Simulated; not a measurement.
All-electron atom: At4+ in [Hg] 5f1 (not the ground configuration).

Calculated with a radial shooting solver on a logarithmic mesh with Libxc functionals: scalar-relativistic Kohn-Sham, SCAN, spin-polarised, spherical densities, finite nucleus; open shells are filled with parallel spins first (spin-orbit coupling, left out, can overturn this in heavy ions); meta-GGA in the generalised Kohn-Sham scheme; Fermi nuclear charge, rms radius 5.5391 fm.

Energy parts (eV):
total: -622031.43
kinetic: 710198.72
electron-nucleus: -1554763.43
Hartree: 233725.32
exchange-correlation: -11192.04

Orbitals (lengths in bohr, moments of r in powers of bohr; <r^-3> diverges for s and p1/2; r(max) is where P^2 peaks):
| orbital | occ. | eigenvalue (eV) | <r^4> | r(max) | <1/r> | <r^-3> |
|---|---|---|---|---|---|---|
| 1s up | 1 | -96011.79 | 2.956e-07 | 0.009300 | 107.2 | - |
| 1s down | 1 | -96011.79 | 2.956e-07 | 0.009300 | 107.2 | - |
| 2s up | 1 | -17473.98 | 0.00004195 | 0.05428 | 25.24 | - |
| 2s down | 1 | -17473.98 | 0.00004195 | 0.05428 | 25.24 | - |
| 2p up | 3 | -14868.53 | 0.00003572 | 0.04555 | 21.86 | 34190 |
| 2p down | 3 | -14868.53 | 0.00003572 | 0.04555 | 21.86 | 34190 |
| 3s up | 1 | -4310.293 | 0.001492 | 0.1531 | 9.350 | - |
| 3s down | 1 | -4310.271 | 0.001492 | 0.1531 | 9.350 | - |
| 3p up | 3 | -3567.345 | 0.001698 | 0.1540 | 8.378 | 8050 |
| 3p down | 3 | -3567.321 | 0.001698 | 0.1540 | 8.378 | 8050 |
| 3d up | 5 | -2841.395 | 0.001309 | 0.1258 | 7.829 | 951.3 |
| 3d down | 5 | -2841.376 | 0.001309 | 0.1258 | 7.829 | 951.3 |
| 4s up | 1 | -1055.318 | 0.03172 | 0.3434 | 4.038 | - |
| 4s down | 1 | -1055.300 | 0.03172 | 0.3434 | 4.038 | - |
| 4p up | 3 | -810.9506 | 0.04288 | 0.3633 | 3.615 | 2019 |
| 4p down | 3 | -810.9327 | 0.04288 | 0.3633 | 3.615 | 2019 |
| 4d up | 5 | -537.4186 | 0.05648 | 0.3683 | 3.257 | 213.8 |
| 4d down | 5 | -537.3983 | 0.05648 | 0.3683 | 3.257 | 213.8 |
| 4f up | 7 | -239.3530 | 0.08088 | 0.3280 | 2.883 | 44.99 |
| 4f down | 7 | -239.3193 | 0.08085 | 0.3280 | 2.883 | 44.99 |
| 5s up | 1 | -232.1557 | 0.6934 | 0.7361 | 1.734 | - |
| 5s down | 1 | -232.1580 | 0.6925 | 0.7361 | 1.734 | - |
| 5p up | 3 | -161.8345 | 1.178 | 0.8205 | 1.497 | 406.0 |
| 5p down | 3 | -161.7786 | 1.172 | 0.8202 | 1.498 | 406.6 |
| 5d up | 5 | -82.5905 | 3.116 | 0.9600 | 1.182 | 31.50 |
| 5d down | 5 | -82.2878 | 3.078 | 0.9587 | 1.186 | 31.76 |
| 5f up | 1 | -22.5240 | 76.52 | 1.818 | 0.5459 | 1.325 |
| 6s up | 1 | -58.7521 | 18.87 | 1.657 | 0.7128 | - |
| 6s down | 1 | -58.0684 | 18.68 | 1.661 | 0.7132 | - |

The highest occupied level is 5f up at -22.524 eV. The density falls to 0.001 e/bohr^3 at r = 3.66 bohr.

Empty levels of this run are not shown, since the potential may be unsettled where no density lies.

Run time: the calculation behind this took 0.27 s of wall time on one thread (processor not recorded).
